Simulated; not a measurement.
`CO[SiH2]C[SiH3]` + `C=CCN` → `C=CCN[SiH3]` + `CO[SiH2]C`  (ligand exchange at the Si–C bond)

Calculated with an electronic-structure code (gas phase, PBE0-D4/def2-TZVP geometries, no zero-point term in ΔE). CCSD(T)/CBS is the MP2 limit (def2-TZVPP, def2-QZVPP) plus CCSD(T) − MP2 in def2-TZVPP, frozen cores. Each species was taken in one conformer, which may not be the lowest.

| species | HF/def2-QZVPP energy (Eh) |
| --- | --- |
| `CO[SiH2]C[SiH3]` | -734.44340 |
| `C=CCN` | -172.17208 |
| `C=CCN[SiH3]` | -462.31164 |
| `CO[SiH2]C` | -444.32453 |

Problem. Work out ΔE.

Solution. ΔE = (-462.31164) + (-444.32453) − (-734.44340) − (-172.17208) = -0.02069 Eh = -13.0 kcal/mol. CCSD(T)/CBS gives -10.9 kcal/mol.

Largest T1 diagnostic among the species: 0.011.

In def2-TZVPP, CCSD(T) changes the Hartree–Fock value by +2.1 kcal/mol (the triples alone add +0.2 kcal/mol) and MP2 changes it by +1.5 kcal/mol.

Wall times of runs on species here: PBE0-D4/def2-TZVP vibrational analysis (3 runs), 86 s to 4.2 min each. They ran on 2 to 4 threads of Arm Neoverse V2 (where recorded). Some shared hosts; development build.
